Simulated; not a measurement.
The gradient vanishes at this geometry of CHFSi (point group C∞v).

```xyz
4

Si     0.6417     0.0951    -0.1302
C     -0.8919    -0.1322     0.1809
F      2.1860     0.3239    -0.4436
H     -1.9360    -0.2869     0.3928
```
Charge 0, spin multiplicity 1.

**Question.** A frequency calculation with PBE/def2-TZVP, restricted follows. What does it show?

**Answer.** Saddle of order 2, 506i, 506i cm⁻¹. Vibrational wavenumbers (cm⁻¹): 506i, 506i, 399, 399, 807, 1348, 3317. The lowest imaginary mode moves mainly H4. Stepping along it and relaxing lowers the energy by 0.70 eV: the bonds are kept (that point against this one: C–Si 1.68 against 1.58 Å; sorted bond angles differing by up to 49°), and the point group is then Cs (minimum).
